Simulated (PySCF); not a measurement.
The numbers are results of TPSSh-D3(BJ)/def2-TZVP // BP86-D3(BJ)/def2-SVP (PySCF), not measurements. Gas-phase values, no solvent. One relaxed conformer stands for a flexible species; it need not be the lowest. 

Reference species: [Hf(OH)2(OCH3)2] (neutral, multiplicity 1).

The coordination number is 4. The HOMO is -6.75 eV and the mean distance from the central atom to its bonded neighbours is 1.945 Å.

Changed species: [Hf(OH)(OCH3)3] (3 of 4 OH replaced by OCH3; the reference has 2 of 4 OH replaced by OCH3).

### Question
Predict the effect on the coordination number, HOMO and mean distance from the central atom to its bonded neighbours.

### Answer
the coordination number stays essentially unchanged; the HOMO goes up by 0.06 eV, to -6.69 eV; the mean distance from the central atom to its bonded neighbours hardly moves.
